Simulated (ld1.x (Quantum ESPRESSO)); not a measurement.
PBE PAW dataset for tungsten, fully relativistic all-electron reference.

Input for ld1.x (Quantum ESPRESSO) 7.5:

```
&input
   title='W', zed=74., rel=2, dft='PBE', iswitch=3,
   config='[Xe] 4f14 5d5 6s1 6p0', rel_dist='average',
   nld=5, rlderiv=2.70, eminld=-8.0, emaxld=5.0, deld=0.04
 /
 &inputp
   pseudotype=3, lpaw=.true., tm=.true., lloc=-1, rcloc=1.85,
   nlcc=.true.,
   which_augfun='BESSEL', rmatch_augfun=1.55,
   file_pseudopw='W.UPF', file_wfcaegen='ae.wfc', file_wfcncgen='nc.wfc', file_beta='beta', file_chi='chi', file_wfcusgen='us.wfc'
 /
6
5S  1  0   2.00   0.00  1.45  1.55  0.0
6S  2  0   1.00   0.00  1.45  1.55  0.0
5P  2  1   6.00   0.00  2.00  2.50  0.0
6P  3  1   0.00   0.00  2.00  2.50  0.0
5D  3  2   5.00   0.00  1.45  1.90  0.0
5D  3  2   0.00   0.80  1.45  1.90  0.0
 &test
   configts(1)='5s2 5p6 5d5 6s1 6p0'
 /
```

Command:

```bash
ld1.x < W.in > W.out
```

Resulting log (shortened: banner, matrices, multipoles, cross overlaps and the repeated all-electron block are left out):

```
Program LD1 v.7.5
     --------------------------- All-electron run ----------------------------

     W
     dirac relativistic calculation

     atomic number is 74.00
     dft =PBE   lsd =0 sic =0 latt =0  beta=0.20 tr2=1.0E-14
     Exchange-correlation= PBE
                           (   1   4   3   4   0   0   0)
     mesh =1273 r(mesh) =  99.08072 a.u. xmin = -7.00 dx = 0.01250
     1 Ry =  13.60569312 eV, c = 137.03599908

     n l j   nl                  e(Ry)          e(Ha)          e(eV)
     Spin orbit split results
     1 0 0.5 1S 1( 2.00)     -5100.6647     -2550.3324    -69398.0790
     2 0 0.5 2S 1( 2.00)      -879.6203      -439.8102    -11967.8443
     2 1 0.5 2P 1( 2.00)      -841.0560      -420.5280    -11443.1497
     2 1 1.5 2P 1( 4.00)      -741.6200      -370.8100    -10090.2546
     3 0 0.5 3S 1( 2.00)      -202.4575      -101.2287     -2754.5745
     3 1 0.5 3P 1( 2.00)      -185.3041       -92.6521     -2521.1914
     3 1 1.5 3P 1( 4.00)      -163.8023       -81.9011     -2228.6432
     4 0 0.5 4S 1( 2.00)       -41.6513       -20.8257      -566.6953
     4 1 0.5 4P 1( 2.00)       -34.5404       -17.2702      -469.9462
     4 1 1.5 4P 1( 4.00)       -29.5577       -14.7788      -402.1525
     3 2 1.5 3D 1( 4.00)      -134.9636       -67.4818     -1836.2727
     3 2 2.5 3D 1( 6.00)      -130.2884       -65.1442     -1772.6642
     5 0 0.5 5S 1( 2.00)        -5.6567        -2.8284       -76.9639
     5 1 0.5 5P 1( 2.00)        -3.5597        -1.7798       -48.4316
     5 1 1.5 5P 1( 4.00)        -2.8441        -1.4221       -38.6962
     4 2 1.5 4D 1( 4.00)       -17.8903        -8.9452      -243.4101
     4 2 2.5 4D 1( 6.00)       -16.9723        -8.4862      -230.9201
     4 3 2.5 4F 1( 6.00)        -2.3814        -1.1907       -32.4012
     4 3 3.5 4F 1( 8.00)        -2.2171        -1.1085       -30.1645
     5 2 1.5 5D 1( 2.00)        -0.2746        -0.1373        -3.7365
     5 2 2.5 5D 1( 3.00)        -0.2258        -0.1129        -3.0715
     6 0 0.5 6S 1( 1.00)        -0.3788        -0.1894        -5.1541
     6 1 0.5 6P 1( 0.00)        -0.1062        -0.0531        -1.4453
     6 1 1.5 6P 1( 0.00)        -0.0768        -0.0384        -1.0446
     Averaged results
     1 0     1S 1( 2.00)     -5100.6647     -2550.3324    -69398.0790
     2 0     2S 1( 2.00)      -879.6203      -439.8102    -11967.8443
     2 1     2P 1( 6.00)      -774.7654      -387.3827    -10541.2197
     3 0     3S 1( 2.00)      -202.4575      -101.2287     -2754.5745
     3 1     3P 1( 6.00)      -170.9696       -85.4848     -2326.1593
     4 0     4S 1( 2.00)       -41.6513       -20.8257      -566.6953
     4 1     4P 1( 6.00)       -31.2186       -15.6093      -424.7504
     3 2     3D 1(10.00)      -132.1585       -66.0792     -1798.1076
     5 0     5S 1( 2.00)        -5.6567        -2.8284       -76.9639
     5 1     5P 1( 6.00)        -3.0826        -1.5413       -41.9413
     4 2     4D 1(10.00)       -17.3395        -8.6698      -235.9161
     4 3     4F 1(14.00)        -2.2875        -1.1438       -31.1231
     5 2     5D 1( 5.00)        -0.2453        -0.1227        -3.3375
     6 0     6S 1( 1.00)        -0.3788        -0.1894        -5.1541
     6 1     6P 1( 0.00)        -0.0866        -0.0433        -1.1782

     final scf error:  3.8E-15 reached in  28 iterations

     Etot =  -32331.646641 Ry,  -16165.823321 Ha, -439894.462362 eV

     Ekin =   36435.768389 Ry,   18217.884194 Ha,  495733.883399 eV
     Encl =  -80780.270944 Ry,  -40390.135472 Ha,-1099071.576861 eV
     Eh   =   12663.196215 Ry,    6331.598107 Ha,  172291.561652 eV
     Exc  =    -650.340300 Ry,    -325.170150 Ha,   -8848.330552 eV

     normalization and overlap integrals

     s(1S/1S) =  1.000000  <r> =   0.0183  <r2> =    0.0005  r(max) =   0.0115
     s(2S/2S) =  1.000000  <r> =   0.0769  <r2> =    0.0071  r(max) =   0.0661
     s(2P/2P) =  1.000000  <r> =   0.0637  <r2> =    0.0050  r(max) =   0.0496
     s(2P/2P) =  1.000000  <r> =   0.0716  <r2> =    0.0062  r(max) =   0.0555
     s(3S/3S) =  1.000000  <r> =   0.2005  <r2> =    0.0461  r(max) =   0.1865
     s(3P/3P) =  1.000000  <r> =   0.1906  <r2> =    0.0423  r(max) =   0.1731
     s(3P/3P) =  1.000000  <r> =   0.2053  <r2> =    0.0489  r(max) =   0.1865
     s(4S/4S) =  1.000000  <r> =   0.4494  <r2> =    0.2282  r(max) =   0.4204
     s(4P/4P) =  1.000000  <r> =   0.4546  <r2> =    0.2355  r(max) =   0.4204
     s(4P/4P) =  1.000000  <r> =   0.4878  <r2> =    0.2708  r(max) =   0.4531
     s(3D/3D) =  1.000000  <r> =   0.1797  <r2> =    0.0379  r(max) =   0.1471
     s(3D/3D) =  1.000000  <r> =   0.1842  <r2> =    0.0397  r(max) =   0.1508
     s(5S/5S) =  1.000000  <r> =   1.0697  <r2> =    1.2871  r(max) =   0.9593
     s(5P/5P) =  1.000000  <r> =   1.1814  <r2> =    1.5842  r(max) =   1.0340
     s(5P/5P) =  1.000000  <r> =   1.2883  <r2> =    1.8869  r(max) =   1.1145
     s(4D/4D) =  1.000000  <r> =   0.5047  <r2> =    0.2955  r(max) =   0.4475
     s(4D/4D) =  1.000000  <r> =   0.5161  <r2> =    0.3088  r(max) =   0.4588
     s(4F/4F) =  1.000000  <r> =   0.6034  <r2> =    0.4578  r(max) =   0.4257
     s(4F/4F) =  1.000000  <r> =   0.6132  <r2> =    0.4738  r(max) =   0.4310
     s(5D/5D) =  1.000000  <r> =   2.1199  <r2> =    5.5919  r(max) =   1.4858
     s(5D/5D) =  1.000000  <r> =   2.2440  <r2> =    6.3226  r(max) =   1.5425
     s(6S/6S) =  1.000000  <r> =   3.2769  <r2> =   12.3251  r(max) =   2.7073
     s(6P/6P) =  1.000000  <r> =   4.7367  <r2> =   26.5374  r(max) =   3.6090
     s(6P/6P) =  1.000000  <r> =   5.3502  <r2> =   33.9044  r(max) =   4.0895

     ------------------------ End of All-electron run ------------------------

     --------------------- Generating PAW atomic setup --------------------

      Generating local potential from pseudized AE potential:
      Matching radius rcloc =   1.8500

      Local pseudo, rcloc= 1.861 Estimated cut-off energy=     7.28 Ry

      Computing core charge for nlcc:

       r > 0.86 : true rho core
       r < 0.86 : rho core = a sin(br)/r    a=  34.98  b=   3.10

      Integrated core pseudo-charge :  13.39

     Fully relativistic calculation: |psi|^2

     Wfc 5S LC norm =  0.99957511 SC norm =  0.00042489 missing  0.00000001
     Speed at rcutus      0.808 a.u.,  v/c =  0.005894,  (v/c)^2 = -0.00003474

     Wfc 6S LC norm =  0.99995592 SC norm =  0.00004165 missing  0.00000243
     Speed at rcutus      0.442 a.u.,  v/c =  0.003225,  (v/c)^2 =  0.00001040

     Wfc 5P LC norm =  0.99965248 SC norm =  0.00034750 missing  0.00000002
     Speed at rcutus      0.248 a.u.,  v/c =  0.001812,  (v/c)^2 = -0.00000328

     Wfc 5P LC norm =  0.99970488 SC norm =  0.00029498 missing  0.00000014
     Speed at rcutus      0.289 a.u.,  v/c =  0.002112,  (v/c)^2 = -0.00000446

     Wfc 6P LC norm =  0.99998039 SC norm =  0.00001925 missing  0.00000036
     Speed at rcutus      0.396 a.u.,  v/c =  0.002890,  (v/c)^2 =  0.00000835

     Wfc 6P LC norm =  0.99998493 SC norm =  0.00001238 missing  0.00000269
     Speed at rcutus      0.315 a.u.,  v/c =  0.002301,  (v/c)^2 =  0.00000529

     Wfc 5D LC norm =  0.99988226 SC norm =  0.00011773 missing  0.00000002
     Speed at rcutus      0.946 a.u.,  v/c =  0.006903,  (v/c)^2 =  0.00004765

     Wfc 5D LC norm =  0.99989349 SC norm =  0.00010296 missing  0.00000355
     Speed at rcutus      0.948 a.u.,  v/c =  0.006917,  (v/c)^2 =  0.00004784
      Wfc-us  5S rcutus= 1.562  Estimated cut-off energy=    22.08 Ry
      Wfc-us  6S rcutus= 1.562  Estimated cut-off energy=    42.97 Ry
      Wfc-us  5P rcutus= 2.512  Estimated cut-off energy=    14.28 Ry
      Wfc-us  5P rcutus= 2.512  Estimated cut-off energy=    14.03 Ry
      Wfc-us  6P rcutus= 2.512  Estimated cut-off energy=    10.96 Ry
      Wfc-us  6P rcutus= 2.512  Estimated cut-off energy=    26.29 Ry
      Wfc-us  5D rcutus= 1.908  Estimated cut-off energy=    31.20 Ry
      Wfc-us  5D rcutus= 1.908  Estimated cut-off energy=    31.07 Ry
      Wfc-us  5D rcutus= 1.908  Estimated cut-off energy=    35.18 Ry
      Wfc-us  5D rcutus= 1.908  Estimated cut-off energy=    34.48 Ry

     Required augmentation: BESSEL   radius:    1.550000
     Suggested rho cutoff for augmentation:  40.70 Ry

     Estimated PAW energy = -764.228152 Ryd

     ------------------- End of pseudopotential generation -------------------

     Computing logarithmic derivative in   2.69044
     Computing logarithmic derivative in   2.69044
     Computing the partial wave expansion
     R is outside the sphere for l=    0 j= 0.50
     R is outside the sphere for l=    0 j= 0.50
     R is outside the sphere for l=    1 j= 0.50
     R is outside the sphere for l=    1 j= 0.50
     R is outside the sphere for l=    1 j= 1.50
     R is outside the sphere for l=    1 j= 1.50
     R is outside the sphere for l=    2 j= 1.50
     R is outside the sphere for l=    2 j= 1.50
     R is outside the sphere for l=    2 j= 2.50
     R is outside the sphere for l=    2 j= 2.50

     ---------------------- Testing the pseudopotential ----------------------

     W
     dirac relativistic calculation

     atomic number is 74.00   valence charge is 14.00
     dft = SLA  PW   PBX  PBC   lsd =0 sic =0 latt =0  beta=0.20 tr2=1.0E-14
     mesh =1273 r(mesh) =  99.08072 xmin = -7.00 dx = 0.01250

     n l  j  nl             e AE (Ry)       e PS (Ry)    De AE-PS (Ry)
     1 0 0.5 5S   1( 2.00)       -5.65674       -5.65676        0.00002
     2 1 0.5 5P   1( 2.00)       -3.55966       -3.55966       -0.00000
     2 1 1.5 5P   1( 4.00)       -2.84412       -2.84412       -0.00000
     3 2 1.5 5D   1( 2.00)       -0.27463       -0.27462       -0.00000
     3 2 2.5 5D   1( 3.00)       -0.22575       -0.22576        0.00000
     2 0 0.5 6S   1( 1.00)       -0.37882       -0.37882       -0.00000
     3 1 0.5 6P   1( 0.00)       -0.10623       -0.10623       -0.00000
     3 1 1.5 6P   1( 0.00)       -0.07678       -0.07678        0.00000

     eps = 2.4E-16  iter =  9

     Etot =  -32331.646641 Ry,  -16165.823321 Ha, -439894.462362 eV
     Etotps =  -764.228122 Ry,    -382.114061 Ha,  -10397.853306 eV

     Ekin =     265.167426 Ry,     132.583713 Ha,    3607.786629 eV
     Encl =    -488.138490 Ry,    -244.069245 Ha,   -6641.462500 eV
     Ehrt =     109.083215 Ry,      54.541607 Ha,    1484.152745 eV
     Ecxc =    -650.340273 Ry,    -325.170136 Ha,   -8848.330180 eV
     (Ecc =     -31.323102 Ry,     -15.661551 Ha,    -426.172509 eV)

     ---------------------- End of pseudopotential test ----------------------
```

Generation and configuration tests took about 2.7 s on one core of a shared server CPU.
